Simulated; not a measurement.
The xenon ion Xe6+, 48 electrons, occupied as [Kr] 4d(3/2: 4, 5/2: 5) 5s2 5p(1/2: 1, 3/2: 0) (not the ground configuration). All-electron calculation, Dirac Kohn-Sham, relativistic LDA (MacDonald-Vosko exchange, VWN5 correlation), spin-unpolarised, spherical densities, finite nucleus; Fermi nuclear charge, rms radius 4.7859 fm. Program: a radial shooting solver on a logarithmic mesh with Libxc functionals.

Normalised radial functions P(r) = r R(r) (large component), r in bohr:

```
   r/bohr * 4p3/2, o 5s1/2, + 5p3/2 (the largest magnitude, 1.26, reaches the edge; | marks zero, & curves that meet)
  0.00323                             & o
  0.00424                             & o
  0.00561                             +*o
 0.007364                             +* o
 0.009744                             |& o
  0.01279                             |+*o
  0.01692                             |+ &
  0.02239                             | &  *
  0.02939                             |o +   *
  0.03889                            o|   +    *
  0.05104                          o  |    +     *
  0.06753                        o    |    +    *
  0.08864                        o    |  +   *
   0.1173                           o +*
   0.1552                    *    +   |  o
   0.2037              *       +      |      o
   0.2695               *       +     |     o
   0.3538                           * &
   0.4681                    o        |       +      *
   0.6144                  o          |         +                *
   0.8129                           o |    +                     *
    1.076                     +       |           o    *
    1.412            +                |      *            o
    1.868           +                 | *              o
    2.452                 +           *        o
    3.244                         +   *  o
    4.258                            +&
    5.634                             &
```

4p3/2: eigenvalue -221.00 eV, 2 radial nodes at r = 0.120, 0.369 bohr, <r> = 0.766 bohr, 90 % of the charge inside 1.12 bohr. 5s1/2: eigenvalue -89.856 eV, 4 radial nodes at r = 0.0332, 0.131, 0.349, 0.840 bohr, <r> = 1.61 bohr, 90 % of the charge inside 2.27 bohr. 5p3/2 (empty): eigenvalue -73.380 eV, 3 radial nodes at r = 0.119, 0.355, 0.909 bohr, <r> = 1.79 bohr, 90 % of the charge inside 2.54 bohr.

The calculation behind this took 0.16 s (wall time) on one thread (processor not recorded).
